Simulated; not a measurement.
Numerical settings for neutral lawrencium, [Rn] 5f14 7s2 7p1. Calculated with a radial shooting solver on a logarithmic mesh with Libxc functionals: scalar-relativistic Kohn-Sham, LDA (Slater exchange, Perdew-Wang correlation), spin-polarised, spherical densities, finite nucleus; open shells are filled with parallel spins first (spin-orbit coupling, left out, can overturn this in heavy ions); Fermi nuclear charge, rms radius 5.95 fm (estimated from 0.836 A^(1/3) + 0.57 fm). The defaults (mesh step 0.008 in ln r, mesh end at 40 bohr or more with all orbitals vanishing there, Anderson mixing 0.5 over 9 steps, residual threshold near 1e-9 with the energy settled to 1e-9 hartree or 1e-11 of itself, here a cap of 72 iterations) give E = -37474.180 hartree and 7p at -2.145 eV in 16 iterations. Run on one thread of a shared host, so times are rough (Intel(R) Xeon(R) Platinum 8559C): 0.37 s of CPU time, 0.37 s wall, 16 iterations on 2440 mesh points. Changes against that run (0 stands for a change within the tolerance of the run):

\begin{tabular}{lrrrrr}
setting & iterations & converged & E (mhartree) & e(7p) (meV) & CPU (s) \\ \hline
mesh step in ln r 0.12 & 2 & no & diverged & - & 0.01 \\
mesh step in ln r 0.05 & 16 & yes & +0.879 & 0 & 0.07 \\
mesh step in ln r 0.02 & 16 & yes & +0.00405 & 0 & 0.16 \\
mesh end (bohr) 2 & 13 & level above zero & +2.76e+04 & +2.35e+05 & 0.27 \\
mesh end (bohr) 12 & 16 & yes & +1.23 & +91 & 0.37 \\
residual threshold 1e-16 & 72 & no & 0 & 0 & 0.74 \\
residual threshold 0.001 & 10 & yes & +0.00148 & -0.407 & 0.27 \\
mixing 1.5 & 15 & yes & 0 & 0 & 0.39 \\
linear mixing, mixing 0.5 & 30 & yes & 0 & 0 & 0.62 \\
linear mixing, mixing 0.8 & 72 & no & +1.04e+05 & -7.84e+03 & 3.3 \\
mixing history 3 & 19 & yes & 0 & 0 & 0.42 \\
iteration cap 2 & 2 & no & -2.28e+03 & -2e+03 & 0.08 \\
\end{tabular}

Settled on a wrong energy, with an occupied level pushed above zero by the early mesh end: mesh end (bohr) 2 (+27.6 hartree). Apart from these: settings that end as converged yet miss the energy by more than 1 mhartree: mesh end (bohr) 12 (+0.00123 hartree). A mesh that ends early acts as a hard wall.
